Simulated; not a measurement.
Reactions of CH$_{4}$ClFOSi, SMILES `FC(Cl)O[SiH3]`.

Isolated molecules relaxed with PBE0-D4/def2-TZVP; ΔE leaves out vibrations. CCSD(T)/CBS is the MP2 limit (def2-TZVPP, def2-QZVPP) plus CCSD(T) − MP2 in def2-TZVPP, frozen cores. This one scheme is used for every species. Functionals use def2-TZVPP. Each species was taken in one conformer, which may not be the lowest.

| reaction | CCSD(T)/CBS(def2) (eV) |
| --- | --- |
| `FC(Cl)O[SiH3]` + H₂O → `OC(Cl)O[SiH3]` + H–F | ? |
| `FC(Cl)O[SiH3]` → `CO[SiH](F)Cl` | ? |
| `FC(Cl)O[SiH3]` + `CCBS` → `CCBS[SiH3]` + `OC(F)Cl` | 0.29 |
| `FC(Cl)O[SiH3]` + NH₃ → `NC(F)O[SiH3]` + HCl | -0.28 |
| `FC(Cl)O[SiH3]` + H₂ → `FCCl` + `O[SiH3]` | ? |
| `FC(Cl)O[SiH3]` + `OC(S)S` → `OC(S)S[SiH3]` + `OC(F)Cl` | 0.21 |
| `FC(Cl)O[SiH3]` → `O[SiH](Cl)CF` | -2.02 |
| `FC(Cl)O[SiH3]` + `C=NBF` → `C=NB(F)[SiH3]` + `OC(F)Cl` | 0.99 |
| `FC(Cl)O[SiH3]` → `OC(F)Cl` + `[SiH2]` | 3.27 |
| `FC(Cl)O[SiH3]` + `C=N` → `C=NC(F)O[SiH3]` + HCl | -0.35 |

(1) Fill in the missing values. (Estimate.)

Largest T1 diagnostic: 0.015, for `C=NB(F)[SiH3]`.

Results:

(1) The program gave: `FC(Cl)O[SiH3]` + H₂O → `OC(Cl)O[SiH3]` + H–F: -0.05 eV; `FC(Cl)O[SiH3]` → `CO[SiH](F)Cl`: -3.80 eV; `FC(Cl)O[SiH3]` + H₂ → `FCCl` + `O[SiH3]`: -0.62 eV.

Wall times of runs on species here (2 to 14 atoms): PBE0-D4/def2-TZVPP single point (22 runs), 0.05 to 4.4 s each; PBE0-D4/def2-TZVP vibrational analysis (18 runs), 0.15 s to 4.3 min each. They ran on 2 to 4 threads of various AMD EPYC, Arm Neoverse and Intel Xeon processors (where recorded). Some hosts were shared with other jobs. The program was a development build.
